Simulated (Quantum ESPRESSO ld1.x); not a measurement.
Results of a calculation; reference values are marked as such.
Input (ld1.x (Quantum ESPRESSO 7.5)):

```
 &input
    atom='Ba',
    iswitch=1,
    rel=0,
    lsd=1,
    dft='SLA-NOC',
    config='[Kr] 4d9 5s2 5p5 4f1 6s0 5d0 6p0 5f0',
    verbosity='high',
    prefix='ld1',
    max_out_wfc=37,
    file_charge='ld1.rho',
 /
```

Command: `OMP_NUM_THREADS=1 ld1.x < ld1.in > ld1.out`

It prints (banner and zero overlaps left out):

```
     Program LD1 v.7.5 starts

     --------------------------- All-electron run ----------------------------

     atomic number is 56.00
     dft =SLA-NOC   lsd =1 sic =0 latt =0  beta=0.20 tr2=1.0E-14
     Exchange-correlation= SLA-NOC
                           (   1   0   0   0   0   0   0)
     mesh =1955 r(mesh) = 100.14792 a.u. xmin = -7.00 dx = 0.00800
     1 Ry =  13.60569312 eV

     n l     nl                  e(Ry)          e(Ha)          e(eV)
     1 0     1S 1( 1.00)   -2613.691614655   -1306.845807328 -35561.0860271
     2 0     2S 1( 1.00)    -403.920728152    -201.960364076  -5495.6214733
     2 1     2P 1( 3.00)    -381.434950318    -190.717475159  -5189.6868804
     3 0     3S 1( 1.00)     -86.813521622     -43.406760811  -1181.1581341
     3 1     3P 1( 3.00)     -77.174421997     -38.587210999  -1050.0115026
     4 0     4S 1( 1.00)     -18.544141517      -9.272070759   -252.3058987
     4 1     4P 1( 3.00)     -15.017994670      -7.508997335   -204.3302268
     3 2     3D 1( 5.00)     -59.182652173     -29.591326087   -805.2210037
     4 2     4D 1( 5.00)      -8.867998635      -4.433999318   -120.6552680
     5 0     5S 1( 1.00)      -4.051503634      -2.025751817    -55.1235151
     5 1     5P 1( 3.00)      -3.078073753      -1.539036876    -41.8793269
     4 3     4F 1( 1.00)      -1.951646585      -0.975823292    -26.5535045
     6 0     6S 1( 0.00)      -1.365445959      -0.682722979    -18.5778387
     5 2     5D 1( 0.00)      -1.659255986      -0.829627993    -22.5753278
     6 1     6P 1( 0.00)      -1.093368456      -0.546684228    -14.8760357
     5 3     5F 1( 0.00)      -0.650101429      -0.325050715     -8.8450805
     1 0     1S 2( 1.00)   -2613.685587895   -1306.842793948 -35561.0040289
     2 0     2S 2( 1.00)    -403.884127598    -201.942063799  -5495.1234973
     2 1     2P 2( 3.00)    -381.404463771    -190.702231886  -5189.2720898
     3 0     3S 2( 1.00)     -86.764873278     -43.382436639  -1180.4962397
     3 1     3P 2( 3.00)     -77.126108198     -38.563054099  -1049.3541599
     4 0     4S 2( 1.00)     -18.384751855      -9.192375928   -250.1372919
     4 1     4P 2( 3.00)     -14.858500781      -7.429250390   -202.1602019
     3 2     3D 2( 5.00)     -59.132972089     -29.566486045   -804.5450717
     4 2     4D 2( 4.00)      -8.708611659      -4.354305829   -118.4866978
     5 0     5S 2( 1.00)      -3.924542047      -1.962271023    -53.3961147
     5 1     5P 2( 2.00)      -2.962907383      -1.481453692    -40.3124086
     4 3     4F 2( 0.00)      -1.805504779      -0.902752390    -24.5651440
     6 0     6S 2( 0.00)      -1.330003880      -0.665001940    -18.0956246
     5 2     5D 2( 0.00)      -1.579229754      -0.789614877    -21.4865154
     6 1     6P 2( 0.00)      -1.066299716      -0.533149858    -14.5077467
     5 3     5F 2( 0.00)      -0.631704227      -0.315852114     -8.5947739

     final scf error:  4.9E-15 reached in  47 iterations

     Etot =  -15739.131401 Ry,   -7869.565700 Ha, -214141.791860 eV
     Total magnetization:    3.00 Bohr mag.

     Ekin =   15739.131400 Ry,    7869.565700 Ha,  214141.791850 eV
     Encl =  -37195.783989 Ry,  -18597.891995 Ha, -506074.422426 eV
     Eh   =    6076.068074 Ry,    3038.034037 Ha,   82669.117609 eV
     Exc  =    -358.546885 Ry,    -179.273443 Ha,   -4878.278893 eV

     normalization and overlap integrals

     s(1S/1S) =  1.000000  <r> =   0.0271  <r2> =    0.0010  r(max) =   0.0180
     s(2S/2S) =  1.000000  <r> =   0.1165  <r2> =    0.0159  r(max) =   0.0989
     s(2P/2P) =  1.000000  <r> =   0.0990  <r2> =    0.0119  r(max) =   0.0772
     s(3S/3S) =  1.000000  <r> =   0.3067  <r2> =    0.1073  r(max) =   0.2799
     s(3P/3P) =  1.000000  <r> =   0.2966  <r2> =    0.1018  r(max) =   0.2668
     s(4S/4S) =  1.000000  <r> =   0.7025  <r2> =    0.5566  r(max) =   0.6535
     s(4P/4P) =  1.000000  <r> =   0.7262  <r2> =    0.5993  r(max) =   0.6641
     s(3D/3D) =  1.000000  <r> =   0.2671  <r2> =    0.0841  r(max) =   0.2149
     s(4D/4D) =  1.000000  <r> =   0.7904  <r2> =    0.7243  r(max) =   0.6912
     s(5S/5S) =  1.000000  <r> =   1.6506  <r2> =    3.0504  r(max) =   1.5018
     s(5P/5P) =  1.000000  <r> =   1.8324  <r2> =    3.7769  r(max) =   1.6399
     s(4F/4F) =  1.000000  <r> =   1.1462  <r2> =    1.6814  r(max) =   0.7669
     s(6S/6S) =  1.000000  <r> =   3.6175  <r2> =   14.5630  r(max) =   3.3962
     s(5D/5D) =  1.000000  <r> =   2.4276  <r2> =    6.6999  r(max) =   2.1015
     s(6P/6P) =  1.000000  <r> =   4.1250  <r2> =   18.9869  r(max) =   3.8599
     s(5F/5F) =  1.000000  <r> =   4.8434  <r2> =   26.8278  r(max) =   4.2488
     s(1S/1S) =  1.000000  <r> =   0.0271  <r2> =    0.0010  r(max) =   0.0180
     s(2S/2S) =  1.000000  <r> =   0.1165  <r2> =    0.0159  r(max) =   0.0989
     s(2P/2P) =  1.000000  <r> =   0.0990  <r2> =    0.0119  r(max) =   0.0772
     s(3S/3S) =  1.000000  <r> =   0.3066  <r2> =    0.1072  r(max) =   0.2799
     s(3P/3P) =  1.000000  <r> =   0.2965  <r2> =    0.1017  r(max) =   0.2668
     s(4S/4S) =  1.000000  <r> =   0.7024  <r2> =    0.5564  r(max) =   0.6535
     s(4P/4P) =  1.000000  <r> =   0.7261  <r2> =    0.5991  r(max) =   0.6641
     s(3D/3D) =  1.000000  <r> =   0.2670  <r2> =    0.0840  r(max) =   0.2149
     s(4D/4D) =  1.000000  <r> =   0.7905  <r2> =    0.7246  r(max) =   0.6912
     s(5S/5S) =  1.000000  <r> =   1.6612  <r2> =    3.0923  r(max) =   1.5138
     s(5P/5P) =  1.000000  <r> =   1.8512  <r2> =    3.8588  r(max) =   1.6531
     s(4F/4F) =  1.000000  <r> =   1.1652  <r2> =    1.7526  r(max) =   0.7669
     s(6S/6S) =  1.000000  <r> =   3.6791  <r2> =   15.0625  r(max) =   3.4509
     s(5D/5D) =  1.000000  <r> =   2.4875  <r2> =    7.0446  r(max) =   2.1354
     s(6P/6P) =  1.000000  <r> =   4.2034  <r2> =   19.7155  r(max) =   3.9537
     s(5F/5F) =  1.000000  <r> =   5.0326  <r2> =   28.8953  r(max) =   4.4222

     ------------------------ End of All-electron run ------------------------
```

Run on one thread of a shared host, so times are rough (Intel(R) Xeon(R) Processor @ 2.60GHz): 0.77 s of CPU time, 0.84 s wall, 47 iterations on 1955 mesh points.
